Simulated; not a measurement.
Q: Numerical settings for the nobelium ion No69+, [Ar] 3d10 4s2 4p3. Method: scalar-relativistic Kohn-Sham, PBE, spin-unpolarised, spherical densities, finite nucleus; Fermi nuclear charge, rms radius 5.9 fm (estimated from 0.836 A^(1/3) + 0.57 fm); computed with a radial shooting solver on a logarithmic mesh with Libxc functionals. The defaults (mesh step 0.008 in ln r, mesh end at 40 bohr or more with all orbitals vanishing there, Anderson mixing 0.5 over 9 steps, residual threshold near 1e-9 with the energy settled to 1e-9 hartree or 1e-11 of itself, here a cap of 90 iterations) give E = -32190.719 hartree and 4p at -5217.5 eV in 14 iterations. Run on one thread of a shared host, so times are rough (Intel(R) Xeon(R) 6975P-C): 0.07 s of CPU time, 0.07 s wall, 14 iterations on 2189 mesh points. One setting is changed at a time: mesh step in ln r 0.08; mesh step in ln r 0.05; mesh step in ln r 0.02; mesh end (bohr) 3; mesh end (bohr) 20; residual threshold 1e-05; residual threshold 0.001; mixing 0.2; linear mixing, mixing 0.05; linear mixing, mixing 0.5; mixing history 3; iteration cap 8. Which runs fail to converge, and which converge to a wrong energy?

A: Not converged within the cap: mesh step in ln r 0.08; linear mixing, mixing 0.05; iteration cap 8. No run marked as converged misses the energy by more than 1 mhartree.
